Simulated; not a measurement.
Correlation energies from several functionals, in hartree. Species: Hf61+ [Ne] 3s1; Co4+ [Ar] 3d5; Am85+ [Ne]. Calculated with a radial shooting solver on a logarithmic mesh with Libxc functionals: non-relativistic Kohn-Sham, exchange-only B88, spin-polarised, spherical densities, point nucleus. Every spin shell is full or empty, so the densities are truly spherical. Functionals are evaluated on that one density, not self-consistently.

| functional | Hf61+ | Co4+ | Am85+ |
|---|---|---|---|
| PW92 | -1.4933 | -2.0643 | -1.5046 |
| PZ | -1.4983 | -2.0519 | -1.5127 |
| PBE | -0.46599 | -1.0425 | -0.45165 |
| P86 | -0.94147 | -1.1831 | -1.0609 |
| PW91 | -0.59378 | -1.1423 | -0.58784 |
| AM05 | -1.3535 | -1.8972 | -1.3645 |
| SCAN | -0.47526 | -1.0328 | -0.44530 |
| Tao-Mo | -0.43027 | -0.98556 | -0.41731 |

Timing: 3 timed runs behind this took 0.05 to 0.1 s of wall time each, on one thread (processor not recorded).
